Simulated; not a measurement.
**Which isomer of AlFH2OSi gives these data?**

These gas-phase data were calculated for one isomer of AlFH2OSi at PBE0-D3(BJ)/pcseg-1 (harmonic, unscaled wavenumbers; equilibrium rotational constants with average atomic masses):

- rotational constants: 18.68, 1.879, 1.734 GHz
- all wavenumbers above 1500 cm⁻¹: 2034, 1977

Candidates:

(1) `F[Si][O][AlH2]`, a singlet
(2) `F[SiH2][O][Al]`, a singlet
(3) `[F][AlH][O][SiH]`, a singlet

Question: Which structure fits?

Answer: Candidate (3). The band at 2034 cm⁻¹ lies where the Si–H stretch is expected; (1) has no mode between 2000 and 2380 cm⁻¹. The band at 2034 cm⁻¹ lies where the Al–H stretch is expected; (2) has no mode between 1700 and 2050 cm⁻¹.

The same quantities for all candidates:

```tsv
	rotational constants (GHz)	wavenumbers above 1500 cm⁻¹	E above the lowest, PBE0-D3(BJ)/pcseg-1 (kcal/mol)
(1)	13.53, 2.236, 1.979	1983, 1968	22.3
(2)	15.74, 2.105, 1.9	2295, 2292	0.0
(3)	18.68, 1.879, 1.734	2034, 1977	26.0
```

Harmonic stretches to hydrogen usually lie a few per cent above observed fundamentals. Each candidate is one conformer. Programs: an electronic-structure code.

Run times: 6 timed runs behind this (inputs of 6 atoms) took 31 s to 2.1 min of wall time each (median 84 s), on one thread of Intel Xeon at 2.5 GHz (Skylake/Cascade Lake). The hosts were shared with other jobs. The program was a development build.
